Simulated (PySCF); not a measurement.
**Finite-field polarisability of At (astatine, neutral)**

[Xe] 4f14 5d10 6s2 6p5, 2P determinant. Computed with PySCF 2.14 in aug-cc-pVDZ-PP with ECP60MDF (5s4p3d, 32 functions), with a scalar-relativistic core potential. Frozen: 5s2 5p6 5d10. Energy changes in a uniform field (μhartree):

```tsv
axis	F (au)	HF	MP2	CCSD	CCSD(T)
x	0.0025	-101.382	-102.558	-103.015	-103.234
x	0.005	-405.588	-410.300	-412.132	-413.009
y	0.0023	-101.711	-104.077	-104.914	-105.309
y	0.0046	-406.958	-416.438	-419.784	-421.364
```

By symmetry the remaining axis equals y.

Q: Derive α along x at CCSD(T) from the two fields.

A: With ΔE = −αF²/2 − γF⁴/24, α = −(16 ΔE(F) − ΔE(2F))/(6F²) = 33.03 bohr³.

Q: And the mean polarisability at each level?

A: The components xx, yy, zz at CCSD(T) are 33.03, 39.81, 39.81, the third axis being equal by symmetry to one of the two computed. Means: HF 36.45, MP2 37.17, CCSD 37.43, CCSD(T) 37.55 bohr³. Reference: 42 ± 4 bohr³ (recommended; Schwerdtfeger and Nagle, table of static dipole polarizabilities (2023 update)).

Spin-orbit coupling, absent here, splits the open shell strongly.

A double-zeta set is small for polarisabilities.
